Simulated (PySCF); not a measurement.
C4H5Si, charge +1, singlet, at a GFN2-xTB geometry (a state made from the parent by changing its charge). Base run: PySCF with DF-WB97X/pcseg-1.

Here is a job for PySCF.
```python
from pyscf import gto, scf, dft

mol = gto.M(
    atom='''
C     0.217180   -0.914491   -0.596013
C    -0.922290   -1.406776   -0.292097
C    -1.350980    0.046503   -0.275403
C    -0.598715    1.034630    0.258806
Si    1.216577    0.456760    0.371120
H    -1.567518   -2.257842   -0.314777
H    -2.306193    0.204802   -0.764052
H    -0.963521    2.052582    0.235808
H     2.065679    1.224536   -0.521247
H     1.668306   -0.177917    1.596833
''',
    basis='pcseg-1',
    charge=1,
    spin=0,
    verbose=4,
)

mf = dft.RKS(mol)
mf.xc = 'wb97x'
mf = mf.density_fit(auxbasis='def2-universal-jkfit')
mf.kernel()
mf.analyze()
```

Variants of this job, named by their change:

```tsv
change	ΔE vs base (µEh)	grid points	electrons on the grid
base	0.0	124696	41.99999
grids.atom_grid = (99, 590)	3.4	321496	42.00000
grids.level = 4	4.1	221896	42.00000
small_rho_cutoff = 0	0.0	124696	41.99999
grids.becke_scheme = stratmann	1.7	124696	41.99999
grids.prune = off	-2.6	200824	42.00000
grids.radi_method = delley	8.4	131800	41.99999
grids.radi_method = gauss_chebyshev	5.0	120864	41.99999
grids.atom_grid = (75, 302)	7.4	144528	41.99994
grids.level = 5	7.0	333168	42.00000
grids.level = 1	7.9	39496	42.00007
```
